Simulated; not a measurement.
Results of a calculation; reference values are marked as such.
Ionisation of Cm, [Rn] 5f7 6d1 7s2, to Cm+, [Rn] 5f7 7s2, under several functionals. Dirac Kohn-Sham, spin-unpolarised, spherical densities, point nucleus; open shells are shared between the two j in proportion to 2j + 1; a radial shooting solver on a logarithmic mesh with Libxc functionals.

functional                                        E(Cm) (hartree)  Exc (hartree)  IE (eV)  -e(HOMO) (eV)  <r> HOMO (bohr)  IE error (eV)
XLYP                                                  -31369.2317      -521.4036    5.111          1.696            3.368         -0.881
BP86                                                  -31369.4234      -521.6077    5.372          1.940            3.305         -0.620
PBEsol                                                -31358.8679      -510.9603    5.260          1.829            3.306         -0.732
revPBE                                                -31366.9673      -519.1316    5.153          1.755            3.346         -0.839
AM05                                                  -31351.7065      -503.7466    5.204          1.772            3.312         -0.788
HCTH/407                                              -31382.0390      -534.6667    5.285          1.879            3.358         -0.708
PBE                                                   -31366.3790      -518.5374    5.217          1.805            3.332         -0.776
LDA (Slater exchange, Perdew-Zunger correlation)      -31350.9154      -502.9470    5.441          1.978            3.286         -0.551
PW91                                                  -31368.8292      -521.0131    5.275          1.852            3.329         -0.718

NIST Atomic Spectra Database: 5.992 eV (measured). Closest: LDA (Slater exchange, Perdew-Zunger correlation). The Delta-SCF values span 0.33 eV, the total energies 31.12 hartree. The highest occupied level is 6d5/2. Spin polarisation and multiplet splitting are left out, so open shells lie too high by an amount that depends on their filling. Sharing an open shell by 2j + 1 raises it above the true ground level by a part of the spin-orbit splitting, which enters the differences from NIST.

Beside tabulated values, note that spin-unpolarised runs miss the spin-polarisation part of the exchange energy of open shells.

Cost: 18 timed runs behind this took 0.23 to 0.25 s of wall time each (median 0.24 s), on one thread (processor not recorded).
